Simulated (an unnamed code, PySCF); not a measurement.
C3H7ClSi, SMILES C[SiH2]/C=C/Cl. Atoms are numbered in the order given.

```xyz
12

C     -2.8587     0.4059    -0.7716
Si    -1.4071    -0.7870    -0.7792
C     -0.0716    -0.2221     0.4087
C      1.1571     0.0812    -0.0127
Cl     2.4290     0.6227     1.0336
H     -3.3030     0.4732     0.2345
H     -3.6450     0.0750    -1.4686
H     -2.5341     1.4151    -1.0702
H     -0.7913    -0.8647    -2.1386
H     -1.8765    -2.1512    -0.3895
H     -0.2816    -0.1206     1.4810
H      1.4761     0.0151    -1.0579
```

Geometry: ωB97X-D3(BJ)/def2-SVP. The structure was generated by enumeration; whether it is a known compound was not checked. Other conformers were not sampled.

Vertical ionisation energy (IE) and electron affinity (EA) in eV. Rows of orbital energies are one-electron estimates. Where ΔSCF, EOM or ADC give a negative EA the extra electron is unbound and the value depends on the basis.

| level | IE | EA |
|---|---|---|
| −ε(HOMO), −ε(LUMO), B3LYP/def2-TZVP (PySCF) | 7.28 | 0.89 |
| −ε(HOMO), −ε(LUMO), PBE/def2-TZVP (PySCF) | 6.37 | 1.64 |
| ΔSCF, CAM-B3LYP/def2-TZVPD (unnamed code), final states of multiplicity 2 and 2 | 9.63 | -0.90 |
| ΔSCF, PBE/def2-TZVPD (unnamed code), final states of multiplicity 2 and 2 | ? | ? |

Q: Complete the blanks. (An estimate is asked for; the answer gives what the named calculation found.)

A: 
- ΔSCF, PBE/def2-TZVPD (unnamed code), final states of multiplicity 2 and 2, IE: 9.22
- ΔSCF, PBE/def2-TZVPD (unnamed code), final states of multiplicity 2 and 2, EA: -0.60

Q: What vertical singlet–triplet gap does ΔSCF give with CAM-B3LYP/def2-TZVPD (unnamed code) and with PBE/def2-TZVPD (unnamed code)? (An estimate is asked for; the answer gives what the named calculation found.)

A: 3.98 and 3.97 eV (triplet above singlet where positive).
